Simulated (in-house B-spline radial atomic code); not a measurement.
## RPA and G0W0 on LC-wPBE: Og VIII (Og7+)

Configuration [Rn] 5f14 6d10 7s1, highest spin, mean-field start LC-wPBE. Computed with a B-spline radial code for spherical atoms: all electrons, scalar-relativistic (spin-free one-electron X2C), finite nucleus, each spin shell either full or empty, empty states to l = 9 with an (l + 1/2)⁻⁴ tail; G0W0 by contour deformation at full frequency.

The configuration is carried over from the isoelectronic series.

Without the two-electron picture change, the correlation of inner shells comes somewhat too large for so heavy an element.

Command:
```bash
python run_gw.py task.json out
```
Settings (radii: box in bohr, nucleus in fm):
```
Z                        118
electrons                111
configuration            [Rn] 5f14 6d10 7s1
hamiltonian              x2c
method                   lc_wpbe
lmax                     9
rms_radius               6.13519
spin_polarised           True
box_radius               8.41
intervals                65
```

Run time, properties included: 26 s on 1 thread of Arm Neoverse N1, with other jobs on the host.

Energies (hartree):

```
                                     term         value
                         mean-field total  -54318.56873
Hartree-Fock functional on these orbitals  -54296.70450
                      direct second order       -12.417
                    second-order exchange        2.9823
                         SOSEX correction        2.8561
```

Problem. What is the RPA correlation energy, and what remains with SOSEX?

Solution. RPA gives -11.135 hartree (-2.73 eV per electron); RPA + SOSEX gives -8.2792, and the second-order doubles -9.435 hartree (no singles). RPA lacks exchange-type terms and so overcorrelates at short range.

Quasi-particle levels (eV):

```
  level  occupied  mean field  Σx - vxc     Σc  QP weight     G0W0
  7s up       yes     -105.54     -0.64      ?          ?        ?
6d down       yes     -118.09     -3.05  -0.99      0.967  -122.13
  6d up       yes     -118.66     -3.52  -0.67      0.953  -122.85
7s down        no      -95.05      3.71  -2.81      0.975   -94.16
```

G0W0 = mean field + (Σx - vxc) + Σc, with Σc (partial-wave tail included) taken at the quasi-particle energy. Only the outer levels were computed. Levels of low weight are left out.

Problem. Where does G0W0 put 7s up?

Solution. At -108.12 eV, with Σc = -1.94 eV and a quasi-particle weight of 0.975.
